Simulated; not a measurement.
Neutral berkelium, 97 electrons, occupied as [Rn] 5f9 7s2 (the NIST ground configuration). All-electron calculation, Dirac Kohn-Sham, PBE, spin-unpolarised, spherical densities, finite nucleus; open shells fill j = l - 1/2 first; Fermi nuclear charge, rms radius 5.82 fm (estimated from 0.836 A^(1/3) + 0.57 fm). Program: a radial shooting solver on a logarithmic mesh with Libxc functionals.

Normalised radial functions P(r) = r R(r) (large component), r in bohr:

```
   r/bohr * 6s1/2, o 6p3/2, + 6d3/2 (the largest magnitude, 1.01, reaches the edge; | marks zero, & curves that meet)
0.0007229                             & *
 0.001004                             & *
 0.001404                             &  *
 0.001965                             &  *
 0.002728                             &  *
 0.003817                             &   *
 0.005342                             +o  *
 0.007415                             +o *
  0.01038                             + &
  0.01452                             &  o
  0.02016                          *  +   o
  0.02821                        *    |+  o
  0.03916                        *    | + o
  0.05479                            *|o+
  0.07667                         o   |  + *
   0.1064                       o     | +     *
   0.1489                           o &
   0.2084                   *      +  |     o
   0.2893                       *  +  |      o
   0.4049                         o   |+         *
   0.5665                 o           |     +      *
   0.7865                    *     o  |   +
    1.101  *                      +   |               o
     1.54      *           +          |                       o
    2.138               +   *         |                 o
    2.992               +           * |       o
    4.186                  +          * o
    5.811                      +      &
    8.132                         +   &
    11.38                            +&
     15.8                             &
```

6s1/2: eigenvalue -53.803 eV, 5 radial nodes at r = 0.0140, 0.0582, 0.150, 0.328, 0.704 bohr, <r> = 1.33 bohr, 90 % of the charge inside 1.90 bohr. 6p3/2: eigenvalue -20.895 eV, 4 radial nodes at r = 0.0583, 0.163, 0.371, 0.831 bohr, <r> = 1.77 bohr, 90 % of the charge inside 2.59 bohr. 6d3/2 (empty): eigenvalue -1.168 eV, 3 radial nodes at r = 0.141, 0.373, 0.946 bohr, <r> = 3.61 bohr, 90 % of the charge inside 6.09 bohr.

The calculation behind this took 0.22 s of wall time on one thread (processor not recorded).
